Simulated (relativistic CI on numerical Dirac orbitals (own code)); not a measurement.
Computed by Dirac-Coulomb-Breit CI, orbitals from a KLI potential per configuration, a model potential for QED, unscaled Slater integrals (own radial code, finite nucleus).

CI space (outside the closed core [Xe] 4f14): 5d10.5f.6s2, 5d10.6s2.6p, 5d10.5f.6s.6p, 5d10.5f3, 5d10.5f2.6s, 5d10.6s.6p2, 5d10.5f.6s.6d, 5d10.5f2.6p, 5d10.6s2.6d, 5d10.6s2.5g, 5d9.5f2.6s2, 5d10.5f.6s.6f, 5d10.6s2.7s, 5d10.5f2.6d, 5d10.5f.6p.6d, 5d10.6s2.7p, 5d10.6s2.6f, 5d10.5f.6s.6g, 5d10.6s.6p.6f, 5d10.6s.6d2, 5d10.5f2.7s, 5d10.5f.6s.7s, 5d10.5f.6p.7s, 5d10.5f2.5g, 5d10.6s2.7d, 5d10.5f.6p2, 5d10.6p3, 5d10.6p2.6d, 5d10.5g.6p2, 5d10.6s.6p.6d, 5d10.6p.6d2, 5d10.5f.6d2, 5d10.6d3, 5d10.5g.6d2, 5d10.6s.6p.7s, 5d10.6p2.7s, 5d10.6p.6d.7s, 5d10.6s.5g.6p, 5d10.5g.6p.6d, 5d10.5f.5g2, 5d10.5g2.6p, 5d10.5g2.6d, 5d10.5g3, 5d10.5f.6f2, 5d10.6p.6f2, 5d10.6d.6f2, 5d10.5g.6f2. Double excitations out of closed p, d and f shells are left out; levels of such configurations are missing from the list, as are those of other unlisted configurations, and high levels can miss mixing partners. Some configurations lack a partner that the ground configuration has and come out too high, among them 5d9.5f2.6s2, 5d10.6s2.7p, 5d10.6s2.6f, 5d10.6s2.7d, 5d10.6s2.7s.

At this charge transitions that keep the count of f electrons are usually good to a few per cent. Levels and lines within the n = 5 or 6 shells can be off by up to 10 % or somewhat more, and those that change n by about 2 %, since core polarisation is missing. Levels that differ in their count of f electrons can be misplaced by several ten thousand cm⁻¹, since the correlation energy of f electrons is missing or only estimated; rates across such gaps can be off by orders of magnitude. The computed lowest level isn't the tabulated ground level, which NIST ASD gives as 5f 2F°5/2; for such ions that label comes from theory and may be the wrong one.

Outline of the computed level scheme of Cm XVI. Lowest level of each configuration: 5d10.6s2.6p 2P°_1/2 at 0.0000 eV; 5d10.5f.6s2 2F°_5/2 at 5.0453 eV; 5d10.6s.6p2 4P_1/2 at 26.8396 eV; 5d10.5f.6s.6p 4G_5/2 at 28.0743 eV; 5d10.5f2.6s 4H_7/2 at 34.2758 eV.

Some strong electric-dipole decays among the lowest 45 levels: 5d10.6s.6p2 2D_3/2 → 5d10.6s2.6p 2P°_1/2 (2.6e+10 s⁻¹); 5d10.5f.6s.6p 4D_3/2 → 5d10.6s2.6p 2P°_1/2 (1.9e+10 s⁻¹); 5d10.6s.6p2 4P_1/2 → 5d10.6s2.6p 2P°_1/2 (4.9e+09 s⁻¹); 5d10.6s.6p2 2D_3/2 → 5d10.5f.6s2 2F°_5/2 (2.8e+09 s⁻¹); 5d10.5f.6s.6p 2G_7/2 → 5d10.5f.6s2 2F°_7/2 (2.2e+09 s⁻¹); 5d10.5f.6s.6p 4F_5/2 → 5d10.5f.6s2 2F°_5/2 (2.1e+09 s⁻¹); 5d10.5f.6s.6p 4F_5/2 → 5d10.5f.6s2 2F°_5/2 (2.0e+09 s⁻¹); 5d10.6s.6p2 2D_5/2 → 5d10.6s2.6p 2P°_3/2 (2.0e+09 s⁻¹).

LS names give the leading component of a level, which can be under half, so a name can repeat, a term be missing and a line seem to break the LS rules.

The calculation behind this took 4.4 s of wall time on one thread of Intel Xeon 6975P-C (Granite Rapids). The host was shared, so the time is rough.
